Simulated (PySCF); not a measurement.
Isomers of C6H11FSSi, mass 162.033 u with the commonest isotopes. Method used: PBE0/pcSseg-1 in PySCF (dipole) on a GFN2-xTB geometry, gas phase. One conformer each, none proved a minimum here; rigid rotors.

Question: Order these by out-of-plane moment Σ m c² = (Ia + Ib − Ic)/2, smallest first.
A. `[CH:1]#[C:2][Si@H:3]([F:4])[C:5]([CH3:6])([CH3:7])[CH2:8][SH:9]` with C2–Si3–C5–C6 -177°, Si3–C5–C8–S9 180°, C5–C8–S9–H 73°
B. `[CH3:1][S:2][SiH2:3][C:4]1=[CH:5][CH2:6][CH2:7][C@H:8]1[F:9]` with C1–S2–Si3–C4 -178°, S2–Si3–C4–C5 7°, C4–C5–C6–C7 -11°, C5–C6–C7–C8 16°, C6–C7–C8–F9 -137°, Si3–C4–C8–C7 -167°
C. `[CH2:1]=[CH:2][CH2:3]/[CH:4]=[C:5](/[SiH2:6][F:7])[S:8][CH3:9]` with C1–C2–C3–C4 126°, C2–C3–C4–C5 135°, C4–C5–Si6–F7 -2°, C4–C5–S8–C9 -157°
D. `[CH3:1][C@@H:2]1[C@H:3]([F:4])[C@:5]12[CH2:6][SiH2:7][CH2:8][S:9]2` with C1–C2–C3–F4 -2°, C2–C3–C5–C6 112°, C3–C5–C6–Si7 104°, C5–C6–Si7–C8 11°
E. `[CH3:1][C@@H:2]1[C@H:3]([F:4])[C@@:5]12[SiH2:6][CH2:7][CH2:8][S:9]2` with C1–C2–C3–F4 0°, C2–C3–C5–Si6 -112°, C3–C5–Si6–C7 -156°, C5–Si6–C7–C8 -18°
F. `[F:1][C@@H:2]1[C@@H:3]([SiH3:4])[C@:5]12[CH2:6][CH2:7][CH2:8][S:9]2` with F1–C2–C3–Si4 140°, C2–C3–C5–C6 111°, C3–C5–C6–C7 180°, C5–C6–C7–C8 -49°
G. `[CH3:1][C@@H:2]1[C@@H:3]([F:4])[C@:5]12[CH2:6][CH2:7][SiH2:8][S:9]2` with C1–C2–C3–F4 137°, C2–C3–C5–C6 114°, C3–C5–C6–C7 89°, C5–C6–C7–Si8 44°
H. `[F:1][CH2:2][C@@H:3]1[CH2:4][C@@:5]12[CH2:6][C@@H:7]2[S:8][SiH3:9]` with F1–C2–C3–C4 151°, C6–C7–S8–Si9 -159°
I. `[CH3:1][CH2:2][C@@H:3]1[CH2:4][Si@@H:5]([F:6])[CH2:7][C:8]1=[S:9]` with C1–C2–C3–C4 179°, C2–C3–C4–Si5 -85°, C3–C4–Si5–F6 -131°, C4–Si5–C7–C8 -6°, Si5–C7–C8–S9 -147°

Answer: B (15.37 u·Å²), C (24.89 u·Å²), F (58.45 u·Å²), I (64.63 u·Å²), A (67.31 u·Å²), H (89.68 u·Å²), G (98.95 u·Å²), D (100.24 u·Å²), E (100.88 u·Å²).

Question: Order these by dipole moment, smallest first.
A. `[CH3:1][C@@H:2]1[C@H:3]([F:4])[C@:5]12[CH2:6][SiH2:7][CH2:8][S:9]2` with C1–C2–C3–F4 -2°, C2–C3–C5–C6 112°, C3–C5–C6–Si7 104°, C5–C6–Si7–C8 11°
B. `[CH3:1][C@@H:2]1[C@H:3]([F:4])[C@@:5]12[SiH2:6][CH2:7][CH2:8][S:9]2` with C1–C2–C3–F4 0°, C2–C3–C5–Si6 -112°, C3–C5–Si6–C7 -156°, C5–Si6–C7–C8 -18°
C. `[CH3:1][C@@H:2]1[C@@H:3]([F:4])[C@:5]12[CH2:6][CH2:7][SiH2:8][S:9]2` with C1–C2–C3–F4 137°, C2–C3–C5–C6 114°, C3–C5–C6–C7 89°, C5–C6–C7–Si8 44°
D. `[CH:1]#[C:2][Si@H:3]([F:4])[C:5]([CH3:6])([CH3:7])[CH2:8][SH:9]` with C2–Si3–C5–C6 -177°, Si3–C5–C8–S9 180°, C5–C8–S9–H 73°
E. `[F:1][C@@H:2]1[C@@H:3]([SiH3:4])[C@:5]12[CH2:6][CH2:7][CH2:8][S:9]2` with F1–C2–C3–Si4 140°, C2–C3–C5–C6 111°, C3–C5–C6–C7 180°, C5–C6–C7–C8 -49°

Answer: A (0.61 D), D (1.17 D), E (1.78 D), B (3.00 D), C (3.25 D).

Question: Order these by rotational constant B, largest first.
A. `[F:1][CH2:2][C@@H:3]1[CH2:4][C@@:5]12[CH2:6][C@@H:7]2[S:8][SiH3:9]` with F1–C2–C3–C4 151°, C6–C7–S8–Si9 -159°
B. `[CH3:1][S:2][SiH2:3][C:4]1=[CH:5][CH2:6][CH2:7][C@H:8]1[F:9]` with C1–S2–Si3–C4 -178°, S2–Si3–C4–C5 7°, C4–C5–C6–C7 -11°, C5–C6–C7–C8 16°, C6–C7–C8–F9 -137°, Si3–C4–C8–C7 -167°
C. `[CH3:1][C@@H:2]1[C@@H:3]([F:4])[C@:5]12[CH2:6][CH2:7][SiH2:8][S:9]2` with C1–C2–C3–F4 137°, C2–C3–C5–C6 114°, C3–C5–C6–C7 89°, C5–C6–C7–Si8 44°
D. `[CH3:1][C@@H:2]1[C@H:3]([F:4])[C@@:5]12[SiH2:6][CH2:7][CH2:8][S:9]2` with C1–C2–C3–F4 0°, C2–C3–C5–Si6 -112°, C3–C5–Si6–C7 -156°, C5–Si6–C7–C8 -18°
E. `[CH3:1][CH2:2][C@@H:3]1[CH2:4][Si@@H:5]([F:6])[CH2:7][C:8]1=[S:9]` with C1–C2–C3–C4 179°, C2–C3–C4–Si5 -85°, C3–C4–Si5–F6 -131°, C4–Si5–C7–C8 -6°, Si5–C7–C8–S9 -147°
F. `[CH2:1]=[CH:2][CH2:3]/[CH:4]=[C:5](/[SiH2:6][F:7])[S:8][CH3:9]` with C1–C2–C3–C4 126°, C2–C3–C4–C5 135°, C4–C5–Si6–F7 -2°, C4–C5–S8–C9 -157°
G. `[F:1][C@@H:2]1[C@@H:3]([SiH3:4])[C@:5]12[CH2:6][CH2:7][CH2:8][S:9]2` with F1–C2–C3–Si4 140°, C2–C3–C5–C6 111°, C3–C5–C6–C7 180°, C5–C6–C7–C8 -49°
H. `[CH:1]#[C:2][Si@H:3]([F:4])[C:5]([CH3:6])([CH3:7])[CH2:8][SH:9]` with C2–Si3–C5–C6 -177°, Si3–C5–C8–S9 180°, C5–C8–S9–H 73°

Answer: G (955.9 MHz), D (935.4 MHz), C (887.4 MHz), E (853.5 MHz), A (792.9 MHz), H (728.6 MHz), F (674.7 MHz), B (599.7 MHz).

```csv
SMILES,point group,Ia (u·Å²),Ib (u·Å²),Ic (u·Å²),κ,μa (D),μb (D),μc (D)
F[C@@H]1[C@@H]([SiH3])[C@]12CCCS2,C1,315.91,528.67,727.68,-0.42,1.39,0.13,1.10
FC[C@@H]1C[C@@]12C[C@@H]2S[SiH3],C1,332.40,637.40,790.43,-0.65,0.82,0.26,1.51
C[C@@H]1[C@@H](F)[C@]12CC[SiH2]S2,C1,274.64,569.50,646.25,-0.80,0.15,3.09,1.01
C#C[Si@H](F)C(C)(C)CS,C1,300.20,693.66,859.25,-0.74,0.06,0.62,0.99
C[C@@H]1[C@H](F)[C@@]12[SiH2]CCS2,C1,278.96,540.25,617.46,-0.76,1.92,1.31,1.90
CS[SiH2]C1=CCC[C@H]1F,C1,201.32,842.72,1013.29,-0.90,0.39,0.70,0.74
C=CC/C=C(/[SiH2]F)SC,C1,368.82,749.06,1068.09,-0.55,1.03,1.35,0.71
C[C@@H]1[C@H](F)[C@]12C[SiH2]CS2,C1,280.72,563.61,643.84,-0.78,0.24,0.33,0.45
CC[C@@H]1C[Si@@H](F)CC1=S,C1,306.69,592.12,769.56,-0.60,0.11,3.17,0.77
```

Cost: 9 timed runs behind this (PBE0/pcSseg-1 NMR shielding; inputs of 20 atoms) took 45 s to 1.8 min of wall time each (median 93 s), on one thread of various Arm Neoverse and Intel Xeon processors. The hosts were shared with other jobs.
